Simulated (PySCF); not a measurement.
B(F)(Me)2(NH3) (C2H9BFN), SMILES CB(C)F.N (of its parts, which are bonded in the computed structure), neutral, multiplicity 1. Atoms are numbered in the order given.

```xyz
14

B      0.0988    -0.1444     0.0000
F      1.4789     0.1535     0.0000
C     -0.4004    -0.8215     1.3736
H     -1.4981    -0.9342     1.4381
H      0.0230    -1.8371     1.4578
H     -0.0660    -0.2676     2.2709
C     -0.4004    -0.8215    -1.3736
H      0.0230    -1.8371    -1.4578
H     -1.4981    -0.9342    -1.4381
H     -0.0660    -0.2676    -2.2709
N     -0.5543     1.4269     0.0000
H     -1.5761     1.4226     0.0000
H     -0.2303     1.9324     0.8283
H     -0.2303     1.9324    -0.8283
```

The structure is a stationary point at B3LYP-D3(BJ)/def2-SVP. The structure was generated by enumeration; whether it is a known compound was not checked.

Computed with PBE0/def2-TZVP (PySCF).

ESP charges are fitted to the potential on shells at 1.4 to 2.0 van der Waals radii. Atomic charges (e):

```tsv
atom	IAO	meta-Löwdin	ESP fit
B1	[?]	0.31	1.14
F2	-0.43	-0.41	-0.51
C3	-0.59	-0.48	-0.86
H4	[?]	0.10	0.15
H5	[?]	0.12	0.17
H6	[?]	0.09	0.15
C7	-0.59	-0.48	-0.86
H8	[?]	0.12	0.17
H9	[?]	0.10	0.15
H10	[?]	0.09	0.15
N11	-0.47	-0.35	-0.98
H12	[?]	0.26	0.38
H13	[?]	0.26	0.38
H14	[?]	0.26	0.38
```

Q: What belongs in the gaps? (The exact figures need the calculation; the answer reports its results.)

A: 
- B1, IAO: 0.41
- H4, IAO: 0.12
- H5, IAO: 0.15
- H6, IAO: 0.12
- H8, IAO: 0.15
- H9, IAO: 0.12
- H10, IAO: 0.12
- H12, IAO: 0.30
- H13, IAO: 0.30
- H14, IAO: 0.30

Computed Mayer and Wiberg (Löwdin basis) orders of the bonds:
| bond | Mayer | Wiberg |
|---|---|---|
| B1–F2 | 1.09 | 1.80 |
| B1–C3 | 1.02 | 1.25 |
| C3–H4 | 0.95 | 0.88 |
| C3–H5 | 0.96 | 0.87 |
| C3–H6 | 0.96 | 0.88 |
| B1–C7 | 1.02 | 1.25 |
| C7–H8 | 0.96 | 0.87 |
| C7–H9 | 0.95 | 0.88 |
| C7–H10 | 0.96 | 0.88 |
| B1–N11 | 0.58 | 0.96 |
| N11–H12 | 0.91 | 0.92 |
| N11–H13 | 0.91 | 0.91 |
| N11–H14 | 0.91 | 0.91 |
